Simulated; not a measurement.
Reactions of `C=CC1(C=C)CC1`.

Calculated with an electronic-structure code (gas phase, PBE0-D4/def2-TZVP geometries, no zero-point term in ΔE). CCSD(T)/CBS is the MP2 limit (def2-TZVPP, def2-QZVPP) plus CCSD(T) − MP2 in def2-TZVPP, frozen cores. This one scheme is used for every species, atoms too. No spin–orbit coupling; open shells (•) take unrestricted orbitals. Spin–orbit coupling would lower the free atoms: a little for C. One conformer a species, not always the lowest.

```tsv
reaction	MP2/CBS(def2) (eV)	CCSD(T)/CBS(def2) (eV)
`C=CC1(C=C)CC1` + `OB(O)Cl` → `C=COB(O)Cl` + `C=CC1CC1`	0.54	0.44
`C=CC1(C=C)CC1` + H₂ → `C=CC1CC1` + `C=C`	-0.36	-0.46
`C=CC1(C=C)CC1` → 7 C• + 10 H•	76.70	75.40
`C=CC1(C=C)CC1` → `C=CC(C=C)=CC`	-0.38	-0.47
`C=CC1(C=C)CC1` + `BN[SiH2][SiH3]` → `BN(C=C)[SiH2][SiH3]` + `C=CC1CC1`	0.18	0.16
`C=CC1(C=C)CC1` + `BN` → `BNC=C` + `C=CC1CC1`	0.17	0.12
`C=CC1(C=C)CC1` + `C#CCO` → `C#CCOC=C` + `C=CC1CC1`	0.30	0.25
```

Largest T1 diagnostic: 0.014, for `BN(C=C)[SiH2][SiH3]`.

Wall-clock times of runs on species here: PBE0-D4/def2-TZVP vibrational analysis (10 runs), 0.15 s to 4 min each. They ran on 2 to 4 threads of various AMD EPYC, Arm Neoverse and Intel Xeon processors (where recorded), plus one NVIDIA H100 GPU for one of the runs. Some shared hosts and GPUs; development build.
